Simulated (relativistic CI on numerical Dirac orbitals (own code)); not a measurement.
Calculated levels, Sg¹⁹⁺

Computed by Dirac-Coulomb-Breit CI, separate exchange-only KLI orbitals for each configuration, model QED (radiative potential, 1s self-energy scaled to tabulated hydrogen-like ionisation energies), unscaled Slater integrals (own radial code, finite nucleus).

CI space (outside the closed core [Kr] 4d10 4f14 5p6 5d10): 5s2 5f7 6s2, 5s2 5f9, 5s2 5f8 6s, 5s2 5f6 6s2 7s, 5s2 5f5 6s2 7s2, 5s2 5f7 7s2, 5f9 6s2. The list is cut by size and lacks configurations that can hold low levels.

The lowest level is 5s2 5f7 6s2 8S°_7/2, with 47 % of that term; Hund's rules for 5s2 5f7 6s2 give 8S° with J = 7/2, in agreement.

| No. | Configuration | Term | J | E (eV) | % | Landé g | Lifetime (s) | jj configuration (%) |
| --- | --- | --- | --- | --- | --- | --- | --- | --- |
| 1 | 5s2 5f7 6s2 | 8S° | 7/2 | 0.0000 | 47 | 1.763 |  | 5f5/2^5 5f7/2^2 (34) |
| 2 | 5s2 5f7 6s2 | 8S° | 7/2 | 3.4232 | 20 | 1.175 | 1.65e-03 | 5f7/2 (59) |
| 3 | 5s2 5f7 6s2 | 6P° | 5/2 | 5.5222 | 26 | 1.457 | 7.00e-04 | 5f5/2^5 5f7/2^2 (76) |
| 4 | 5s2 5f7 6s2 | 4H° | 9/2 | 5.8916 | 23 | 1.103 | 2.34e-03 | 5f5/2^5 5f7/2^2 (88) |
| 5 | 5s2 5f7 6s2 | 6I° | 7/2 | 6.0849 | 24 | 1.077 | 1.23e-03 | 5f5/2^5 5f7/2^2 (59) |
| 6 | 5s2 5f7 6s2 | 6I° | 17/2 | 6.6401 | 36 | 1.164 |  | 5f5/2^5 5f7/2^2 (77) |
| 7 | 5s2 5f7 6s2 | 6P° | 3/2 | 6.6918 | 42 | 1.968 | 2.94e-02 | 5f5/2^5 5f7/2^2 (50) |
| 8 | 5s2 5f7 6s2 | 6I° | 11/2 | 7.0479 | 37 | 1.087 | 3.41e-02 | 5f5/2^5 5f7/2^2 (65) |
| 9 | 5s2 5f7 6s2 | 6I° | 13/2 | 7.4325 | 39 | 1.122 | 8.22e-01 | 5f5/2^5 5f7/2^2 (64) |
| 10 | 5s2 5f7 6s2 | 6I° | 9/2 | 7.7026 | 22 | 1.184 | 3.32e-03 | 5f5/2^5 5f7/2^2 (48) |
| 11 | 5s2 5f7 6s2 | 6I° | 15/2 | 7.8236 | 52 | 1.176 | 3.89e-02 | 5f5/2^5 5f7/2^2 (44) |
| 12 | 5s2 5f7 6s2 | 4D° | 7/2 | 8.1465 | 26 | 1.318 | 9.59e-04 | 5f5/2^5 5f7/2^2 (59) |
| 13 | 5s2 5f7 6s2 | 4G° | 5/2 | 8.6508 | 21 | 1.046 | 1.13e-03 | 5f5/2^5 5f7/2^2 (52) |
| 14 | 5s2 5f7 6s2 | 6G° | 11/2 | 9.0830 | 29 | 1.230 | 1.40e-02 | 5f5/2^5 5f7/2^2 (59) |
| 15 | 5s2 5f7 6s2 | 6D° | 9/2 | 9.3481 | 21 | 1.224 | 1.95e-03 | 5f5/2^4 5f7/2^3 (55) |
| 16 | 5s2 5f7 6s2 | 6I° | 7/2 | 9.4828 | 22 | 1.070 | 8.18e-04 | 5f5/2^4 5f7/2^3 (53) |
| 17 | 5s2 5f7 6s2 | 4D° | 3/2 | 9.7211 | 26 | 0.749 | 3.35e-03 | 5f5/2^4 5f7/2^3 (47) |
| 18 | 5s2 5f7 6s2 | 6P° | 5/2 | 9.7375 | 36 | 1.446 | 6.13e-04 | 5f5/2^4 5f7/2^3 (53) |
| 19 | 5s2 5f7 6s2 | 6I° | 17/2 | 9.7784 | 31 | 1.040 | 1.83e-03 | 5f5/2^4 5f7/2^3 (72) |
| 20 | 5s2 5f7 6s2 | 6H° | 13/2 | 9.9069 | 23 | 1.147 | 7.70e-03 | 5f5/2^5 5f7/2^2 (63) |
| 21 | 5s2 5f7 6s2 | 6D° | 1/2 | 10.0323 | 79 | 2.908 | 1.46e-03 | 5f5/2^4 5f7/2^3 (60) |
| 22 | 5s2 5f7 6s2 | 6I° | 11/2 | 10.1118 | 26 | 1.122 | 1.85e-03 | 5f5/2^4 5f7/2^3 (56) |
| 23 | 5s2 5f7 6s2 | 6D° | 3/2 | 10.2001 | 31 | 1.645 | 9.17e-04 | 5f5/2^4 5f7/2^3 (70) |
| 24 | 5s2 5f7 6s2 | 6I° | 13/2 | 10.4726 | 30 | 1.165 | 3.19e-03 | 5f5/2^4 5f7/2^3 (47) |
| 25 | 5s2 5f7 6s2 | 4F° | 7/2 | 10.4833 | 22 | 1.071 | 2.13e-03 | 5f5/2^5 5f7/2^2 (54) |
| 26 | 5s2 5f7 6s2 | 4D° | 1/2 | 10.8090 | 50 | -0.172 | 3.29e-03 | 5f5/2^4 5f7/2^3 (43) |
| 27 | 5s2 5f7 6s2 | 4G° | 9/2 | 11.1696 | 21 | 1.130 | 1.55e-03 | 5f5/2^4 5f7/2^3 (57) |
| 28 | 5s2 5f7 6s2 | 4I° | 15/2 | 11.1790 | 23 | 1.127 | 2.52e-03 | 5f5/2^5 5f7/2^2 (46) |
| 29 | 5s2 5f7 6s2 | 4N° | 19/2 | 11.4210 | 40 | 1.044 | 3.45e-03 | 5f5/2^4 5f7/2^3 (96) |
| 30 | 5s2 5f7 6s2 | 4G° | 9/2 | 11.4384 | 21 | 1.072 | 2.88e-03 | 5f5/2^4 5f7/2^3 (48) |

Energies count from the lowest computed level; ° marks odd parity; lifetimes are radiative, by E1, M1, E2, M2 decay to levels of this space only; some are left blank where a channel outside the calculation adds to the decay or the decay crosses a small, uncertain gap. Filled j subshells are mostly left out of the jj labels.

The mean weight of the leading LS term, summed over parents, in these 30 levels is 31 %, and that of the leading jj configuration (from the same eigenvectors) 58 %, so jj coupling describes them better and the LS labels are nominal.

At this charge energies of transitions that change n are usually good to better than 1 %, and those within a shell (Δn = 0) to a few per cent. Terms inside the open d or f shell come out 10 to 20 % too wide with unscaled integrals.

LS names give the leading component of a level, which can be under half, so a name can repeat, a term be missing and a line seem to break the LS rules.

Time and hardware: the run behind this needed 2.1 s on one thread (processor not recorded).
